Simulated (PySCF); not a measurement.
A species of formula C3H10OSn has this rotational fingerprint, computed with PBE0-D3(BJ)/def2-SVP geometry optimisation, gas phase, def2 core potentials past Kr in PySCF:

```
Rotational constants : A = 3764, B = 2132, C = 1604 MHz
Dipole components    : |μa| = 1.41 D, |μb| = 1.31 D, |μc| = 0.24 D
Inertial defect      : -56.33 u·Å²
κ                    : -0.51
```

Problem. Which candidate fits, each taken in the one conformer that was computed?
A. SnH2Me(OEt) (`CC[O][SnH2][CH3]`)
B. `[H][Sn]([H])([H])[O]C(C)C` (SnH3(OiPr))
C. Sn(OH)Me3 (`[CH3][Sn]([CH3])([CH3])[OH]`)
D. `[H][Sn]([CH3])([CH3])[O]C` (SnHMe2(OMe))

Solution. D. It is [H][Sn]([CH3])([CH3])[O]C, an asymmetric top, point group C1. The candidates at the same level (rigid rotor, commonest isotopes):

| SMILES | A (MHz) | B (MHz) | C (MHz) | μa (D) | μb (D) | μc (D) | Δ (u·Å²) | point group | rotor |
| --- | --- | --- | --- | --- | --- | --- | --- | --- | --- |
| [H][Sn]([H])([H])[O]C(C)C | 7169 | 1165 | 1053 | 0.79 | 0.95 | 0.72 | -24.69 | C1 | near-prolate asymmetric top |
| [H][Sn]([CH3])([CH3])[O]C | 3764 | 2132 | 1604 | 1.41 | 1.31 | 0.24 | -56.33 | C1 | asymmetric top |
| [CH3][Sn]([CH3])([CH3])[OH] | 2567 | 2543 | 2379 | 1.64 | 0.01 | 1.33 | -183.15 | near Cs | – |
| [H][Sn]([H])([CH3])[O]CC | 7238 | 1216 | 1080 | 1.47 | 0.51 | 0.07 | -17.76 | near Cs | near-prolate asymmetric top |

`[CH3][Sn]([CH3])([CH3])[OH]` has C 48 % too high; `[H][Sn]([H])([CH3])[O]CC` has A 92 % too high; `[H][Sn]([H])([H])[O]C(C)C` has A 90 % too high. No structure here is proved a minimum.

Timing: 4 timed runs behind this (PBE0-D3(BJ)/def2-SVP geometry optimisation; inputs of 15 atoms) took 57 s to 4.1 min of wall time each, on one thread of Arm Neoverse V1 or Intel Xeon at 2.5 GHz. The hosts were shared, so the times are rough.
